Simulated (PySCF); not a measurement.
Ligand exchange on a metal centre used in film growth or etching (Zn OH-N(CH3)2). Gas-phase values, no solvent. One relaxed conformer stands for each flexible species; it need not be the lowest.

The charge on the central atom (meta-Löwdin) from two functionals at the same geometries (BP86-D3(BJ)/def2-SVP), both in PySCF: PBE-D3(BJ)/def2-TZVP and TPSSh-D3(BJ)/def2-TZVP. 

```json
[
 {"species": "0 of 2 OH replaced by N(CH3)2 ([Zn(OH)2])", "PBE-D3(BJ)/def2-TZVP (e)": "1.23", "TPSSh-D3(BJ)/def2-TZVP (e)": "1.28"},
 {"species": "1 of 2 OH replaced by N(CH3)2 ([Zn(OH)(N(CH3)2)])", "PBE-D3(BJ)/def2-TZVP (e)": "1.14", "TPSSh-D3(BJ)/def2-TZVP (e)": "1.19"},
 {"species": "2 of 2 OH replaced by N(CH3)2 ([Zn(N(CH3)2)2])", "PBE-D3(BJ)/def2-TZVP (e)": "1.08", "TPSSh-D3(BJ)/def2-TZVP (e)": "1.12"}
]
```

Over these rows, drawn at random from the members with no instability flagged (it was tested for open shells, ions and some series alone), PBE minus TPSSh-D3(BJ): mean -0.05 e, from -0.05 e to -0.05 e.
